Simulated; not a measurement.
`C=C1C=C1OC` + `CNB(F)S` → `CN(C)B(F)S` + `C=C1C=C1O`  (substitution at a C–O bond)

Isolated molecules relaxed with PBE0-D4/def2-TZVP; ΔE leaves out vibrations. CCSD(T)/CBS adds triple-zeta CCSD(T) − MP2 to the extrapolated MP2 energy (def2 sets, frozen cores). DFT in def2-TZVPP. One conformer a species, not always the lowest.

| level | ΔE (kcal/mol) |
| --- | --- |
| PBE-D4 | -5.0 |
| r2SCAN-D4 | -4.4 |
| B2PLYP | -3.8 |
| PBE | -4.5 |
| HF/def2-TZVPP | -1.2 |
| CCSD/def2-TZVPP | -4.5 |
| CCSD(T)/def2-TZVPP | -4.8 |
| MP2/def2-QZVPP | -5.9 |

Task: What does CCSD(T)/CBS give? (Best estimate.)

Result: The calculation gave: -5.1 kcal/mol. The listed levels differ from it by 0.1, 0.7, 1.3, 0.6, 3.9, 0.6, 0.3, -0.8 kcal/mol.

Largest T1 diagnostic among the species: 0.013.

The D4 term adds −0.9 kcal/mol with B3LYP and −0.4 kcal/mol with PBE0; it sums over pairs of atoms, weighted by their polarisabilities, and B3LYP, whose exchange is more repulsive, gets the larger term. In def2-TZVPP, CCSD(T) changes the Hartree–Fock value by −3.6 kcal/mol (the triples alone add −0.3 kcal/mol) and MP2 changes it by −4.5 kcal/mol.

B3LYP here is the variant with VWN-RPA as its local correlation; programs differ in this.

CCSD(T)/CBS has its own doubt, a few kJ/mol and more with outer-core shells, so smaller differences from it don't rank the levels.

Wall times of runs on species here (9 to 13 atoms): PBE0-D4/def2-TZVPP single point (4 runs), 1.5 to 3 s each on 2 to 4 threads, plus one NVIDIA H100 GPU for one of the runs; PBE0-D4/def2-TZVP vibrational analysis, 1.9 min on 2 threads. They ran on various AMD EPYC, Arm Neoverse and Intel Xeon processors. The hosts and some GPUs were shared, and the program was a development build.
